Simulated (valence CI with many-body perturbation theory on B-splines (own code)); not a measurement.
No29+: one-electron terms

Level of theory: configuration interaction combined with many-body perturbation theory (CI+MBPT): five valence electrons over a frozen Dirac-Fock core [Xe] 4f14, a basis of 7 s, 7 p, 8 d, 6 f, 4 g, 1 h functions for each j, with the one-electron correlation potential Σ1 (screened to all orders), the two-electron term Σ2, the three-electron term Σ3, Breit, model QED; selected single and double excitations, second order for the rest (own B-spline code, finite nucleus).

The last digits are not significant, and no measured levels were compared; by estimate large intervals hold to a few tenths of a per cent, small ones and those within an open d or f shell to about a per cent. Only levels of the ground parity were solved; by the run's estimate the other parity begins above the list, which can be wrong where configurations are misplaced.

These are the spectroscopic orbitals of the CI (the correlating ones are not listed), shaped by the core and the other valence electrons. h is the expectation value of the core's Dirac-Fock operator, without the valence repulsion; Σ1 is computed up to l = 3 at one energy for each symmetry, that of its lowest orbital but kept below the first core excitation, so for empty shells it is not the orbital's own correlation shift; Breit and QED include the response of the core.

| Orbital | h (hartree) | Σ1 (cm⁻¹) | Breit (cm⁻¹) | QED (cm⁻¹) | ⟨r⟩ (bohr) |
| --- | --- | --- | --- | --- | --- |
| 6s1/2 | -29.722 | -15020 | 4658 | 3754 | 0.9139 |
| 7s1/2 | -19.558 | -5899 | 2476 | 1998 | 1.391 |
| 8s1/2 | -13.886 | -3089 | 1445 | 1186 | 1.969 |
| 6p1/2 | -28.129 | -14320 | 6983 | 505 | 0.9429 |
| 7p1/2 | -18.686 | -5969 | 3813 | 280 | 1.433 |
| 8p1/2 | -13.355 | -3196 | 2231 | 169 | 2.024 |
| 6p3/2 | -25.988 | -10120 | 3027 | 615 | 1.028 |
| 7p3/2 | -17.528 | -4605 | 1729 | 353 | 1.531 |
| 8p3/2 | -12.653 | -2565 | 1243 | 218 | 2.140 |
| 5d3/2 | -38.387 | -20185 | 5918 | -749 | 0.6229 |
| 6d3/2 | -23.512 | -9199 | 2635 | -244 | 1.076 |
| 7d3/2 | -16.129 | -4582 | 1465 | -130 | 1.614 |
| 5d5/2 | -37.531 | -18481 | 3417 | -348 | 0.6399 |
| 6d5/2 | -23.112 | -9078 | 1622 | -83.0 | 1.096 |
| 7d5/2 | -15.904 | -4561 | 940 | -42.0 | 1.639 |
| 5f5/2 | -31.164 | -34600 | 1040 | -637 | 0.6849 |
| 6f5/2 | -20.126 | -9978 | 622 | -253 | 1.184 |
| 5f7/2 | -30.95 | -29954 | -50.9 | -484 | 0.6919 |
| 6f7/2 | -20.015 | -9462 | 109 | -186 | 1.192 |
| 5g7/2 | -25.004 |  | -493 | -303 | 0.7458 |
| 5g9/2 | -24.981 |  | -877 | -270 | 0.7477 |

Among the shells of the start configuration 5d5, Σ1 is largest in size for 5d3/2, where it is 0.24 % of h.

Lowest root of each symmetry, sizes in configuration state functions:

| J | Parity | Roots | Reference | Variational | Second order | Change by selected CI (cm⁻¹) | Change by second order (cm⁻¹) |
| --- | --- | --- | --- | --- | --- | --- | --- |
| 1/2 | even | 4 | 13 | 21303 | 398264 | -22198 | -24 |
| 3/2 | even | 7 | 19 | 25964 | 758330 | -20043 | -56 |
| 5/2 | even | 10 | 24 | 26860 | 1289252 | -19361 | -89 |
| 7/2 | even | 7 | 20 | 24433 | 1170935 | -19188 | -151 |
| 9/2 | even | 5 | 14 | 24521 | 1165999 | -19699 | -153 |
| 11/2 | even | 3 | 7 | 25631 | 1086573 | -18189 | -57 |
| 13/2 | even | 1 | 3 | 18487 | 628577 | -17463 | -38 |

Timing: the run behind this needed 5.7 min of wall time on one thread of Arm Neoverse V1. The host was shared, so the time is rough.
